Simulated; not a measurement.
# SiH4 ··· CH2F2

The pair of SiH4 (SMILES [SiH4], atoms 1–5) and CH2F2 (SMILES FCF, atoms 6–10), both closed shells, in one local arrangement (a lower one may exist), relaxed at PBE0-D4/def2-TZVP:

```
10
angstrom
Si 0.1768 0.1333 -1.9356
H -0.2146 0.4611 -3.3313
H 1.0365 -1.0758 -1.9399
H -1.0538 -0.1353 -1.1472
H 0.9092 1.2789 -1.3447
F 0.8109 -0.6691 1.2586
C -0.2213 -0.1717 1.9793
F -0.2084 1.1746 1.8732
H -1.1568 -0.5506 1.5595
H -0.0787 -0.4454 3.0282
```

Basis: def2-TZVPPD, with def2-QZVPPD for the basis limit; cores frozen in the correlated methods. B3LYP uses VWN-RPA correlation. Extrapolation: Hartree–Fock as exp(−7.88 √X), correlation as X^−2.97. Interaction energies count from these two fragments, frozen as in the pair, with the counterpoise correction; negative means bound.

Question: What is the interaction energy by CCSD(T) at an estimated basis limit (MP2 extrapolated from triple and quadruple zeta, plus CCSD(T) − MP2 in triple zeta)? (Judge from chemistry; the value comes from the calculation.)

Answer: The calculation gives: -5.2 kJ/mol. Hartree–Fock alone gives 1.3 kJ/mol at the basis limit, so without correlation the pair would not bind at this distance. It counts from the two fragments frozen as in the pair.

The same quantity by other methods in triple zeta, and each one's difference from that estimate:
| method | E_int (kJ/mol) | difference |
| --- | --- | --- |
| PBE-D4 | -5.4 | -0.2 |
| revPBE-D4 | -3.7 | 1.5 |
| BLYP-D4 | -3.7 | 1.5 |
| r2SCAN-D4 | -5.4 | -0.2 |
| B97M-V | -5.3 | -0.2 |
| PBE0-D4 | -5.0 | 0.2 |
| B3LYP-D4 | -4.5 | 0.6 |
| HSE06-D4 | -5.0 | 0.2 |
| wB97X-V | -5.6 | -0.5 |
| wB97M-V | -5.5 | -0.3 |
| B2PLYP | -1.4 | 3.8 |
| HF | 1.3 | 6.5 |
| MP2 | -4.2 | 1.0 |
| CCSD | -3.7 | 1.5 |
| CCSD(T) | -4.5 | 0.6 |
Differences are method less estimate.

Question: Which atoms make the shortest contact between the fragments?

Answer: H4 and H9, 2.74 Å apart.

Basis-set superposition shift (counterpoise-corrected less uncorrected): CCSD(T) 1.5; MP2 1.4; HF 0.2; PBE0-D4 0.2; wB97M-V 0.3 kJ/mol.

No T1 diagnostic of these runs exceeds 0.012.

For scale, one of the runs: CCSD(T)/def2-TZVPPD, 267 basis functions, launched by `dft run in.yaml --threads 4 --pin off --events-out ev --progress --plain --max-ram 9574MiB`. The run took 76 s on 4 CPU threads of an INTEL XEON PLATINUM 8581C (shared host), with 6.8 GiB of host memory at its peak.

Hardware for the timed run behind this: 4 threads of Intel Xeon Platinum 8581C. The machine was shared, and the program was a development build.
